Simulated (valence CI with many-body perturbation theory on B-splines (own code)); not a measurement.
# At34+: M1 decay

Computed by relativistic CI+MBPT: five valence electrons over a frozen Dirac-Fock core [Kr] 4d10, a basis of 7 s, 7 p, 7 d, 7 f, 4 g, 2 h functions for each j, with the one-electron correlation potential Σ1, the two-electron term Σ2, the three-electron term Σ3, Breit, model QED; selected CI, second order for the rest, scaled by the run's own slope (own B-spline code, finite nucleus).

No measured spectrum was set against this ion. As an estimate, large intervals hold to a few tenths of a per cent, small ones and those within an open d or f shell to about a per cent. Among the levels kept, up to 960 cm⁻¹ of a level comes from second order outside the variational space, and about a tenth of that is noise between levels of different J, which matters for small intervals. Only levels of the ground parity were solved; by the run's estimate the other parity begins above the list, which can be wrong where configurations are misplaced.

Lines 1 to 50 of 120 in falling wavelength, among levels below 490080 cm⁻¹, chosen from the decays that carry over 1 % of a level's rate. Wavelengths and rates use the calculated energies. Weak lines are less certain than strong ones. Lines between different terms over intervals too small for the method are left out, as are lines whose strength nearly cancels. Where a level lies close to another of its J and parity, the split of strength between their lines is uncertain.

Levels are named by their leading jj configuration (3d3/2^4 stands for four electrons in 3d with j = 3/2), which in mixed levels can hold well under half, so a name can repeat and another be missing. Letters in brackets count levels of one name in rising energy.

```csv
λ vac (Å),Upper,Lower,Type,A (s⁻¹),Branch %
20360,(4f5/2^3 4f7/2^2) J=21/2,(4f5/2^3 4f7/2^2) J=19/2,M1,1.50e+00,100.0
15130,(4f5/2^4 4f7/2) J=1/2,(4f5/2^4 4f7/2) J=3/2 [a],M1,2.44e+01,99.2
14490,(4f5/2^4 4f7/2) J=13/2,(4f5/2^4 4f7/2) J=11/2 [a],M1,1.13e+01,60.5
12760,(4f5/2^4 4f7/2) J=13/2,(4f5/2^4 4f7/2) J=15/2,M1,7.39e+00,39.5
12530,(4f5/2^3 4f7/2^2) J=17/2 [b],(4f5/2^3 4f7/2^2) J=19/2,M1,1.01e+00,2.9
9714,(4f5/2^3 4f7/2^2) J=17/2 [b],(4f5/2^3 4f7/2^2) J=15/2 [b],M1,1.39e+01,40.6
7171,(4f5/2^4 4f7/2) J=11/2 [a],(4f5/2^4 4f7/2) J=9/2 [a],M1,1.44e+02,100.0
6720,(4f5/2^3 4f7/2^2) J=9/2 [b],(4f5/2^3 4f7/2^2) J=7/2 [a],M1,7.98e+01,3.3
6516,(4f5/2^4 4f7/2) J=3/2 [b],(4f5/2^3 4f7/2^2) J=5/2 [b],M1,5.27e+01,3.5
6428,(4f5/2^4 4f7/2) J=11/2 [b],(4f5/2^4 4f7/2) J=9/2 [b],M1,7.38e+01,5.9
6165,(4f5/2^4 4f7/2) J=7/2 [b],(4f5/2^4 4f7/2) J=9/2 [a],M1,2.38e+01,1.3
5967,(4f5/2^3 4f7/2^2) J=17/2 [a],(4f5/2^3 4f7/2^2) J=15/2 [a],M1,5.61e+01,1.7
5602,(4f5/2^4 4f7/2) J=9/2 [b],(4f5/2^4 4f7/2) J=7/2 [b],M1,1.90e+02,31.6
5553,(4f5/2^3 4f7/2^2) J=19/2,(4f5/2^3 4f7/2^2) J=17/2 [a],M1,1.28e+02,100.0
4969,(4f5/2^4 4f7/2) J=9/2 [b],(4f5/2^4 4f7/2) J=11/2 [a],M1,2.09e+01,3.5
4889,(4f5/2^3 4f7/2^2) J=5/2 [d],(4f5/2^3 4f7/2^2) J=7/2 [b],M1,4.17e+01,1.0
3895,(4f5/2^4 4f7/2) J=9/2 [a],(4f5/2^4 4f7/2) J=7/2 [a],M1,1.10e+03,100.0
3848,(4f5/2^3 4f7/2^2) J=17/2 [b],(4f5/2^3 4f7/2^2) J=17/2 [a],M1,8.58e+00,25.1
3698,(4f5/2^4 4f7/2) J=3/2 [b],(4f5/2^3 4f7/2^2) J=5/2 [a],M1,1.19e+02,7.8
3649,(4f5/2^3 4f7/2^2) J=9/2 [b],(4f5/2^3 4f7/2^2) J=11/2 [a],M1,2.75e+01,1.1
3648,(4f5/2^3 4f7/2^2) J=15/2 [b],(4f5/2^3 4f7/2^2) J=13/2 [a],M1,3.94e+02,17.0
3643,(4f5/2^3 4f7/2^2) J=5/2 [a],(4f5/2^4 4f7/2) J=7/2 [b],M1,3.32e+02,3.7
3568,(4f5/2^3 4f7/2^2) J=7/2 [a],(4f5/2^3 4f7/2^2) J=5/2 [a],M1,4.62e+02,7.8
3475,(4f5/2^4 4f7/2) J=11/2 [b],(4f5/2^4 4f7/2) J=13/2,M1,4.60e+01,3.7
3343,(4f5/2^4 4f7/2) J=7/2 [b],(4f5/2^4 4f7/2) J=5/2,M1,1.08e+03,59.2
3081,(4f5/2^3 4f7/2^2) J=15/2 [b],(4f5/2^3 4f7/2^2) J=15/2 [a],M1,7.44e+01,3.2
3024,(4f5/2^3 4f7/2^2) J=11/2 [b],(4f5/2^3 4f7/2^2) J=11/2 [a],M1,4.21e+02,17.9
3020,(4f5/2^3 4f7/2^2) J=9/2 [b],(4f5/2^3 4f7/2^2) J=9/2 [a],M1,1.49e+02,6.1
2999,(4f5/2^3 4f7/2^2) J=15/2 [a],(4f5/2^4 4f7/2) J=13/2,M1,4.06e+02,13.1
2976,(4f5/2^3 4f7/2^2) J=9/2 [c],(4f5/2^3 4f7/2^2) J=9/2 [a],M1,4.54e+02,7.8
2935,(4f5/2^4 4f7/2) J=9/2 [b],(4f5/2^4 4f7/2) J=9/2 [a],M1,2.44e+01,4.1
2803,(4f5/2^4 4f7/2) J=11/2 [b],(4f5/2^4 4f7/2) J=11/2 [a],M1,9.07e+01,7.3
2735,(4f5/2^3 4f7/2^2) J=13/2 [b],(4f5/2^3 4f7/2^2) J=13/2 [a],M1,1.14e+02,5.3
2730,(4f5/2^3 4f7/2^2) J=13/2 [b],(4f5/2^3 4f7/2^2) J=11/2 [a],M1,6.20e+02,29.1
2706,(4f5/2^3 4f7/2^2) J=9/2 [b],(4f5/2^4 4f7/2) J=11/2 [b],M1,1.01e+02,4.2
2685,(4f5/2^3 4f7/2^2) J=9/2 [a],(4f5/2^4 4f7/2) J=7/2 [b],M1,1.45e+02,1.6
2671,(4f5/2^3 4f7/2^2) J=9/2 [c],(4f5/2^4 4f7/2) J=11/2 [b],M1,2.18e+02,3.7
2658,(4f5/2^3 4f7/2^2) J=7/2 [a],(4f5/2^4 4f7/2) J=9/2 [b],M1,2.52e+02,4.2
2605,(4f5/2^3 4f7/2^2) J=13/2 [a],(4f5/2^4 4f7/2) J=13/2,M1,1.86e+03,56.3
2555,(4f5/2^3 4f7/2^2) J=5/2 [b],(4f5/2^4 4f7/2) J=7/2 [b],M1,2.15e+02,2.5
2545,(4f5/2^3 4f7/2^2) J=5/2 [c],(4f5/2^3 4f7/2^2) J=3/2 [a],M1,4.35e+02,5.5
2484,(4f5/2^3 4f7/2^2) J=5/2 [c],(4f5/2^3 4f7/2^2) J=5/2 [b],M1,2.48e+02,3.1
2456,(4f5/2^4 4f7/2) J=7/2 [a],(4f5/2^5) J=5/2,M1,3.56e+03,100.0
2428,(4f5/2^3 4f7/2^2) J=15/2 [a],(4f5/2^4 4f7/2) J=15/2,M1,2.70e+03,87.0
2387,(4f5/2^4 4f7/2) J=7/2 [b],(4f5/2^4 4f7/2) J=7/2 [a],M1,5.59e+02,30.5
2347,(4f5/2^3 4f7/2^2) J=11/2 [b],(4f5/2^4 4f7/2) J=11/2 [b],M1,1.28e+02,5.4
2339,(4f5/2^3 4f7/2^2) J=17/2 [b],(4f5/2^3 4f7/2^2) J=15/2 [a],M1,8.30e+00,24.3
2281,(4f5/2^3 4f7/2^2) J=5/2 [d],(4f5/2^3 4f7/2^2) J=3/2 [a],M1,1.28e+03,31.1
2211,(4f5/2^3 4f7/2^2) J=11/2 [a],(4f5/2^4 4f7/2) J=11/2 [a],M1,1.64e+03,37.8
2208,(4f5/2^3 4f7/2^2) J=13/2 [a],(4f5/2^4 4f7/2) J=11/2 [a],M1,1.43e+03,43.3
```

Cost: the calculation behind this needed 6.6 min on one thread of Intel Xeon at 2.3 GHz. The host was shared with other jobs, which can slow a run.
